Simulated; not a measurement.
Values are calculated unless marked as measured or tabulated.
Co+, 26 electrons, occupied as [Ar] 3d8 (the NIST ground configuration).

Code: a radial shooting solver on a logarithmic mesh with Libxc functionals. Model: scalar-relativistic Kohn-Sham, PBE, spin-unpolarised, spherical densities, finite nucleus; Fermi nuclear charge, rms radius 3.7875 fm.

Energy parts (eV):
| part | energy |
|---|---|
| total | -37902.825 |
| kinetic | 38391.584 |
| electron-nucleus | -90709.334 |
| Hartree | 16030.787 |
| exchange-correlation | -1615.863 |

Orbitals (lengths in bohr, moments of r in powers of bohr; r(max) is where P^2 peaks; r(90%) holds 90 % of the orbital's charge):
| orbital | occ. | eigenvalue (eV) | r(max) | r(90%) |
|---|---|---|---|---|
| 1s | 2 | -7596.365 | 0.03678 | 0.100 |
| 2s | 2 | -901.4715 | 0.2131 | 0.396 |
| 2p | 6 | -772.4945 | 0.1720 | 0.368 |
| 3s | 2 | -105.6158 | 0.6699 | 1.17 |
| 3p | 6 | -69.0187 | 0.6805 | 1.28 |
| 3d | 8 | -12.2422 | 0.6791 | 2.05 |
| 4s | 0 | -11.1594 | 2.286 | 4.16 |
| 4p | 0 | -6.3724 | 2.962 | 5.50 |

The highest occupied level is 3d at -12.242 eV. For comparison, the ionisation energy in NIST's Atomic Spectra Database is 17.084 eV (measured). In exact Kohn-Sham theory the highest level is minus the ionisation energy, but local and semilocal functionals leave it too shallow, through self-interaction and a potential that decays too fast; potentials with the right tail come closer. The density falls to 0.001 e/bohr^3 at r = 3.44 bohr.

Beside tabulated values, note that spin-unpolarised runs miss the spin-polarisation part of the exchange energy of open shells.

The calculation behind this took 0.1 s of wall time on one thread (processor not recorded).
